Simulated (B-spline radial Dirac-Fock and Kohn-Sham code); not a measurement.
These are calculated numbers from an atomic code on a B-spline grid; the model is configuration-average Dirac-Fock orbitals.

Q: This computed X-ray form factor belongs to an atom or ion in its tabulated ground configuration. Which?

| sin θ/λ (Å⁻¹) | f₀ |
| --- | --- |
| 0.15 | 69.109 |
| 0.2 | 67.711 |
| 0.25 | 66.000 |
| 0.45 | 57.192 |
| 1 | 35.031 |
| 1.1 | 32.264 |
| 1.8 | 19.449 |
| 2.5 | 14.182 |
| 4 | 8.594 |

A: Pa²⁰⁺, with 71 electrons in [Xe] 4f14 5d3. f₀ tends to the number of electrons as s goes to zero, which the first rows give only roughly, and the rate of fall reflects the nuclear charge, 91.
